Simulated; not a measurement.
Al2+, 11 electrons, occupied as [Ne] 3s1. Calculated with a radial shooting solver on a logarithmic mesh with Libxc functionals: scalar-relativistic Kohn-Sham, r2SCAN, spin-polarised, spherical densities, finite nucleus; open shells are filled with parallel spins first; meta-GGA in the generalised Kohn-Sham scheme; Fermi nuclear charge, rms radius 3.061 fm.

Normalised radial functions P(r) = r R(r), r in bohr:

r         1s down    3p up
0.006289   0.5321   0.0008
0.009086   0.7402   0.0016
0.01302    1.0065   0.0031
0.01882    1.3469   0.0063
0.02719    1.7436   0.0123
0.03897    2.1436   0.0234
0.0563     2.4757   0.0438
0.08135    2.5955   0.0781
0.1166     2.3801   0.1294
0.1685     1.7969   0.1986
0.2434     1.0296   0.2699
0.3489     0.4137   0.3053
0.5041     0.0962   0.2519
0.7283     0.0105   0.0681
1.044      0.0004  -0.2195
1.508      0.0000  -0.5387
2.179      0.0000  -0.6866
3.124      0.0000  -0.5358
4.513      0.0000  -0.2229
6.521      0.0000  -0.0413

1s down: eigenvalue -1542.3 eV, 0 radial nodes, <r> = 0.120 bohr, 90 % of the charge inside 0.215 bohr. 3p up (empty): eigenvalue -17.697 eV, 1 radial node at r = 0.801 bohr, <r> = 2.51 bohr, 90 % of the charge inside 3.75 bohr.

Timing: the run behind this took 0.09 s of wall time on one thread (processor not recorded).
